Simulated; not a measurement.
Consider the formal exchange of groups at a B–Ga bond: `[BH2][Ga]([BH2])[F]` + `C=CC` → `BC(=C)C` + `[BH2][GaH][F]`.

Computed with an electronic-structure code on PBE0-D4/def2-TZVP structures; ΔE is electronic, products minus reactants. CBS: MP2 limit from def2 TZ/QZ plus the TZ coupled-cluster correction, frozen cores. Functionals use def2-TZVPP. For Ga outer-core shells are correlated without core-valence functions, which leaves a few kJ/mol of doubt a bond. Scalar relativity is left out up to krypton.

Is it downhill or uphill in electronic energy at CCSD(T)/CBS, and by how much? (Best estimate.)

Computed: Downhill: ΔE = -34.4 kJ/mol.

What do these levels give: LDA (SPW92), PBE-D4, CAM-B3LYP-D4, ωB97X-V, ωB97M-V, PBE0, r2SCANh, LC-ωPBE, HF/def2-TZVPP, MP2/def2-TZVPP, SCS-MP2/def2-TZVPP, SCS-MP2/def2-QZVPP? (An estimate is asked.)

The calculation gave: LDA (SPW92) -44.0, PBE-D4 -36.3, CAM-B3LYP-D4 -39.6, ωB97X-V -36.7, ωB97M-V -40.0, PBE0 -35.4, r2SCANh -38.5, LC-ωPBE -32.5, HF/def2-TZVPP -38.1, MP2/def2-TZVPP -42.6, SCS-MP2/def2-TZVPP -40.4, SCS-MP2/def2-QZVPP -40.2 kJ/mol.

Largest T1 diagnostic among the species: 0.014.

Leaving LDA and LC-ωPBE aside and taking each functional with its dispersion term where it has one, the values, not all of them listed here, spread over 9.6 kJ/mol, from B97M-V to PBE-D4. LDA lies −9.5 kJ/mol from PBE without D4. At CCSD(T), def2-SVP lies −5.7 kJ/mol from the extrapolated value and def2-TZVPP −1.8 kJ/mol.

Wall times of runs on species here (6 to 11 atoms): PBE0-D4/def2-TZVPP single point (4 runs), 1.2 to 4 s each; LC-wPBE/def2-TZVPP single point (3 runs), 1.6 to 5.5 s each; wB97M-V/def2-TZVPP single point (4 runs), 3.3 to 17 s each; PBE0-D4/def2-TZVP vibrational analysis (4 runs), 38 s to 2.8 min each. They ran on 2 threads of Arm Neoverse V2 or Intel Xeon at 2.7 GHz (where recorded). Some hosts were shared, so the times are rough. The program was a development build.
